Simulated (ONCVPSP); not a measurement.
# Building the ONCV potential for He (PBE, scalar-relativistic).

ONCVPSP 4.0.1 was run on this input:

```
# ATOM AND REFERENCE CONFIGURATION
# atsym  z   nc   nv     iexc    psfile
  He 2.00    0    1        4      upf
#
#   n    l    f
    1    0    1.00
#
# PSEUDOPOTENTIAL AND OPTIMIZATION
# lmax
    1
#
#   l,   rc,      ep,       ncon, nbas, qcut
    0    0.65    0.00    4    8    9.10
    1    0.55    0.07    3    7   14.10
#
# LOCAL POTENTIAL
# lloc, lpopt,  rc(5),   dvloc0
    4    5    0.45    0.00
#
# VANDERBILT-KLEINMAN-BYLANDER PROJECTORs
# l, nproj, debl
    0    3    2.60
    1    2    2.00
#
# MODEL CORE CHARGE
# icmod, fcfact, rcfact
    0    0.00    0.00
#
# LOG DERIVATIVE ANALYSIS
# epsh1, epsh2, depsh
   -3.00    5.00    0.02
#
# OUTPUT GRID
# rlmax, drl
    6.00    0.01
#
# TEST CONFIGURATIONS
# ncnf
    2
# nvcnf
#   n    l    f
    1
    1    0    2.00
#
    1
    1    0    1.50
#
```

Command:

```bash
oncvpsp.x < He.dat > He.out
```

The program printed (shortened: citation, most of the input echo, consistency checks and plot data are left out):

```
ONCVPSP  (Optimized Norm-Conservinng Vanderbilt PSeudopotential)
scalar-relativistic version 4.0.1

#   n    l    f        energy (Ha)
    1    0    1.00    -1.4379991E+00

Reference configufation results
  iterations    34
  all-electron total energy (Ha)   -1.90214675D+00

Begin loop to  construct optimized pseudo wave functions
and semi-local pseudopoentials for all angular momenta

   Wellstate for l =  0  n =  3
     eigenvalue =   1.1620
     asymptotic potential =   1.6620
     half-point radius =  3.2817

   Wellstate for l =  0  n =  3
     eigenvalue =   3.7620
     asymptotic potential =   4.2620
     half-point radius =  1.8300

Calculating optimized projector #   1

 for l=   0

    Fraction of norm inside rc  0.461317
    Optimizing pswf for qcut=   9.12 a_B^-1,  ecut=  41.63 Ha
    Residual kinetic energy error=  5.97D-03 Ha

    Energy error per electron        Cutoff
         Ha          eV             Ha
         0.01000     0.27211       37.02
         0.00100     0.02721      178.36
         0.00010     0.00272      391.95
         0.00001     0.00027      457.06

Calculating optimized projector #   2

 for l=   0

    Fraction of norm inside rc  0.044409
    Optimizing pswf for qcut=   9.12 a_B^-1,  ecut=  41.63 Ha
    Residual kinetic energy error=  1.24D-03 Ha

    Energy error per electron        Cutoff
         Ha          eV             Ha
         0.01000     0.27211       24.26
         0.00100     0.02721       43.42
         0.00010     0.00272      104.90
         0.00001     0.00027      471.59

Calculating optimized projector #   3

 for l=   0

    Fraction of norm inside rc  0.045011
    Optimizing pswf for qcut=   9.12 a_B^-1,  ecut=  41.63 Ha
    Residual kinetic energy error=  3.01D-03 Ha

    Energy error per electron        Cutoff
         Ha          eV             Ha
         0.01000     0.27211       31.19
         0.00100     0.02721       50.02
         0.00010     0.00272      103.28
         0.00001     0.00027      328.26

   Wellstate for l =  1  n =  2
     eigenvalue =   0.0700
     asymptotic potential =   0.5700
     half-point radius =  2.5117

   Wellstate for l =  1  n =  3
     eigenvalue =   2.0700
     asymptotic potential =   2.5700
     half-point radius =  2.1686

Calculating optimized projector #   1

 for l=   1

    Fraction of norm inside rc  0.007233
    Optimizing pswf for qcut=  14.13 a_B^-1,  ecut=  99.84 Ha
    Residual kinetic energy error=  6.37D-07 Ha

    Energy error per electron        Cutoff
         Ha          eV             Ha
         0.01000     0.27211        5.74
         0.00100     0.02721       16.23
         0.00010     0.00272       37.16
         0.00001     0.00027       66.41

Calculating optimized projector #   2

 for l=   1

    Fraction of norm inside rc  0.017277
    Optimizing pswf for qcut=  14.13 a_B^-1,  ecut=  99.84 Ha
    Residual kinetic energy error=  1.98D-06 Ha

    Energy error per electron        Cutoff
         Ha          eV             Ha
         0.01000     0.27211       10.80
         0.00100     0.02721       26.23
         0.00010     0.00272       51.94
         0.00001     0.00027       80.64

Construct Vanderbilt / Kleinmman-Bylander projectors

B matrix Hermiticity error, ll=   0
   1   2   -7.9405E-05
   1   3   -2.1057E-04
   2   3   -4.4190E-05

  Orthonormal projector coefficients -4.4796E+02 -9.2497E+00 -2.8385E+00

B matrix Hermiticity error, ll=   1
   1   2    5.0773E-06

  Orthonormal projector coefficients -1.5810E+01 -6.7570E-01

Pseudoatom total energy   -1.899131

Diagnostic tests using Vanderbilt-Kleinman-Bylander pseudopotentials
  1 or more projectors used as specified by nproj input data

   l    rcore       rmatch      e in        delta e   norm test  slope test

   0   0.6518857   0.6716784  -1.4379991  -0.0000127   1.0000330   1.0001032
   0   0.6518857   0.6716784   1.1620009   0.0000324   1.0001438   1.0001438
   0   0.6518857   0.6716784   3.7620009   0.0000351   1.0002400   1.0002400

   1   0.5513508   0.5680910   0.0700000  -0.0002552   1.0001061   1.0001061
   1   0.5513508   0.5680910   2.0700000  -0.0002345   1.0001247   1.0001247

 Testing for bound ghosts
   n   l    E NL Schr. Eq   E Basis Diag.   E Cutoff

       0                      -31.567172    817.31  WARNING - GHOST(-)
   1   0       -1.438012       -1.343065    817.31

 Testing for highly-localized positive-energy ghosts
       l    <radius>/rc     E Basis Diag.   E Cutoff

Test configuration 0

   n   l     f        eae           eps        diff
   1   0  1.0000   -1.43799912   -1.43801180   -1.27D-05

    Total energies and differences
      AE_ref= -1.90214675D+00  AE_tst= -1.90214675D+00  dif=  0.00D+00
      PS_ref= -1.89913068D+00  PS_tst= -1.89913068D+00  dif= -1.33D-14
      PSP excitation error=  1.33D-14

Test configuration 1

   n   l     f        eae           eps        diff
   1   0  2.0000   -0.57930928   -0.58037770   -1.07D-03

    Total energies and differences
      AE_ref= -1.90214675D+00  AE_tst= -2.89307390D+00  dif= -9.91D-01
      PS_ref= -1.89913068D+00  PS_tst= -2.89092370D+00  dif= -9.92D-01
      PSP excitation error=  8.66D-04

Test configuration 2

   n   l     f        eae           eps        diff
   1   0  1.5000   -0.98198678   -0.98301220   -1.03D-03

    Total energies and differences
      AE_ref= -1.90214675D+00  AE_tst= -2.50527560D+00  dif= -6.03D-01
      PS_ref= -1.89913068D+00  PS_tst= -2.50257184D+00  dif= -6.03D-01
      PSP excitation error=  3.12D-04
```

Note: ghosts flagged at negative energy: s at -859.0 eV; no localised positive-energy state flagged. A true bound ghost makes a file unfit for plane-wave use.

The run took about 5.1 s on one core of a shared server CPU.
